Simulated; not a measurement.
The numbers below are computed, except where a source is named.
Species: the thulium ion Tm2+. Configuration: [Xe] 4f13. Level of theory: Dirac Kohn-Sham, PW91, spin-unpolarised, spherical densities, point nucleus; open shells fill j = l - 1/2 first (a radial shooting solver on a logarithmic mesh with Libxc functionals).

Radial electron density D(r) = 4 pi r^2 rho(r):

r (bohr)  D(r) (e/bohr)
0.001148          7.182
0.001336          9.098
0.001555          11.48
0.001811          14.40
0.002108          17.97
0.002454          22.27
0.002857          27.39
0.003326          33.38
0.003872          40.25
0.004507          47.94
0.005247          56.29
0.006108          65.03
0.007111          73.74
0.008213          81.43
0.009561          88.33
0.01113           93.31
0.01296           95.82
0.01508           95.63
0.01756           93.09
0.02044           89.25
0.0238            85.83
0.02771           84.90
0.03225           88.18
0.03755           96.13
0.04371           107.2
0.05089           117.9
0.05924           123.8
0.06897           121.7
0.08029           112.4
0.09347           101.1
0.1088            94.82
0.1267            97.71
0.1475            106.6
0.1717            111.7
0.1999            104.5
0.2327            85.03
0.2709            63.83
0.3153            52.81
0.3671            54.70
0.4274            61.18
0.4975            61.70
0.5792            52.93
0.6743            39.45
0.785             27.49
0.9139            19.80
1.055             15.60
1.229             12.41
1.43              9.280
1.665             6.177
1.939             3.562
2.257             1.755
2.627            0.7343
3.058            0.2628
3.561           0.08149
4.145           0.02153
4.826          0.004722
5.618         0.0008749
6.54          0.0001338

D(r) has 4 maxima, at r = 0.0138, 0.0617, 0.172, 0.467 bohr, and minima at 0.0268, 0.112, 0.331 bohr, inside which lie 2.02, 11.19, 29.71 electrons.

The run behind this took 0.19 s of wall time on one thread (processor not recorded).
